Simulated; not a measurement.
Consider the redistribution: `FC[SiH2][SiH3]` + `NC1O[SiH2]O1` → `N[SiH2]CF` + `[SiH3]C1O[SiH2]O1`.

Computed with an electronic-structure code on PBE0-D4/def2-TZVP structures; ΔE is electronic, products minus reactants. CCSD(T)/CBS adds triple-zeta CCSD(T) − MP2 to the extrapolated MP2 energy (def2 sets, frozen cores). Functionals use def2-TZVPP. B3LYP here is the variant with VWN-RPA as its local correlation; programs differ in this. One conformer a species, not always the lowest.

```csv
level,ΔE (kcal/mol),difference from CCSD(T)/CBS
PBE-D4,-4.3,5.5
r2SCAN-D4,-6.8,3.0
PBE0-D4,-5.3,4.5
ωB97X-V,-8.1,1.7
ωB97M-V,-10.1,-0.3
B2PLYP,-9.7,0.1
PBE0,-5.0,4.8
B3LYP,-8.7,1.1
HF/def2-TZVPP,-10.9,-1.1
SCS-MP2/def2-TZVPP,-11.3,-1.5
CCSD/def2-TZVPP,-9.3,0.5
HF/def2-QZVPP,-11.3,-1.5
MP2/def2-QZVPP,-11.6,-1.8
SCS-MP2/def2-QZVPP,-12.0,-2.2
MP2/CBS(def2),-11.9,-2.1
CCSD/CBS(def2),-10.3,-0.5
CCSD(T)/CBS,-9.8,0
```

Largest T1 diagnostic among the species: 0.013.

From PBE to PBE0 (25 % exact exchange), in def2-TZVPP and without D4, ΔE moves by −1.0 kcal/mol.

CCSD(T)/CBS has its own doubt, a few kJ/mol and more with outer-core shells, so smaller differences from it don't rank the levels.

Wall-clock times of runs on species here (10 to 11 atoms): PBE-D4/def2-TZVPP single point (4 runs), 1.8 to 2.7 s each on 2 to 4 threads; PBE0-D4/def2-TZVP vibrational analysis, 2.2 min on 2 threads. They ran on Arm Neoverse V1 or Arm Neoverse V2. The hosts were shared, so the times are rough. The program was a development build.
